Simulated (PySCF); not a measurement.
# NMR parameters of Tc(GeMe3)(CO)5

Tc(GeMe3)(CO)5, C8H9GeO5Tc, point group C1.

Cartesian coordinates in Å; atom numbers follow the order of the lines, from 1:
```xyz
24

Tc    0.017   -0.009   -1.743
Ge   -0.001   -0.001    0.911
C    -1.111    1.467    1.610
C    -0.759   -1.662    1.640
C     1.794    0.218    1.680
H    -1.133    1.415    2.710
H    -2.145    1.393    1.243
H    -0.709    2.449    1.320
H    -1.788   -1.817    1.282
H    -0.159   -2.540    1.358
H    -0.784   -1.601    2.740
H     2.459   -0.609    1.389
H     2.254    1.162    1.352
H     1.721    0.232    2.779
C    -0.039    0.006   -3.699
O    -0.078    0.017   -4.841
C     1.990    0.003   -1.605
O     3.126    0.008   -1.491
C    -1.942   -0.034   -1.474
O    -3.065   -0.052   -1.267
C     0.022    1.959   -1.539
O     0.034    3.089   -1.384
C     0.053   -1.980   -1.573
O     0.085   -3.113   -1.441
```

GIAO calculations in PySCF 2.14 on the PBE0-D3(BJ)/def2-SVP structure: isolated species, scalar relativity only through the core potential, equivalent atoms averaged; basis pcSseg-1 (pcSseg-2 on Ge, def2-TZVP on Tc).

**Question.** Give the isotropic shieldings (ppm) with B3LYP, PBE, PBE0.

**Answer.** 
```
                          atoms                        environment   B3LYP    PBE    PBE0
                            Ge2        germanium bonded to 3 C, Tc    1289   1266    1346
                O18/O20/O22/O24                 oxygen bonded to C  -103.9  -94.9  -101.9
                            O16                 oxygen bonded to C   -90.9  -82.7   -89.2
                C17/C19/C21/C23             carbon bonded to O, Tc   -45.1  -32.9   -39.5
                            C15             carbon bonded to O, Tc   -37.9  -25.6   -33.2
                       C3/C4/C5           carbon bonded to Ge, 3 H   172.7  172.3   178.7
H6/H7/H8/H9/H10/H11/H12/H13/H14  hydrogen on a carbon bonded to Ge   30.85  30.60   30.74
             HOMO–LUMO gap (eV)                                  –    4.91   3.48    5.36
```

**Question.** And the chemical shifts, against references computed in the same way?

**Answer.** 
```json
{"atoms": "O18/O20/O22/O24", "nucleus, reference": "$^{17}$O, H2O", "B3LYP": "438.0", "PBE": "429.5", "PBE0": "436.4"}
{"atoms": "O16", "nucleus, reference": "$^{17}$O, H2O", "B3LYP": "424.9", "PBE": "417.4", "PBE0": "423.8"}
{"atoms": "C17/C19/C21/C23", "nucleus, reference": "$^{13}$C, TMS", "B3LYP": "224.3", "PBE": "213.0", "PBE0": "223.9"}
{"atoms": "C15", "nucleus, reference": "$^{13}$C, TMS", "B3LYP": "217.1", "PBE": "205.6", "PBE0": "217.6"}
{"atoms": "C3/C4/C5", "nucleus, reference": "$^{13}$C, TMS", "B3LYP": "6.5", "PBE": "7.7", "PBE0": "5.7"}
{"atoms": "H6/H7/H8/H9/H10/H11/H12/H13/H14", "nucleus, reference": "$^{1}$H, TMS", "B3LYP": "0.53", "PBE": "0.60", "PBE0": "0.52"}
```

**Question.** Which part of the shielding of Ge2 depends on the functional?

**Answer.** Diamagnetic: B3LYP 2761, PBE 2762, PBE0 2761 ppm; paramagnetic: B3LYP -1472, PBE -1496, PBE0 -1415 ppm. The diamagnetic part, set mainly by inner electrons, hardly moves; the paramagnetic part goes with low-lying magnetically allowed excitations and carries the spread.

Tc is described by an effective core potential, so it has no shielding of its own here; spin–orbit effects on the atoms bonded to it, which can be large, are absent, and the values of these neighbours are rough. Relativistic effects, spin–orbit coupling among them, are left out; they matter for Ge and for the light atoms bonded to it. Unscaled 17O shifts of doubly bonded oxygen tend to come out too high, by tens of ppm or more. Experimental scales use liquid or dissolved standards, which lie at an offset from isolated H2O (liquid H2O: subtract about 36 ppm).

Cost: 3 timed runs behind this (inputs of 24 atoms) needed 1.8 to 2.2 min of wall time each, on 2 threads of Intel Xeon 6975P-C. The hosts were shared with other jobs, which can slow a run.
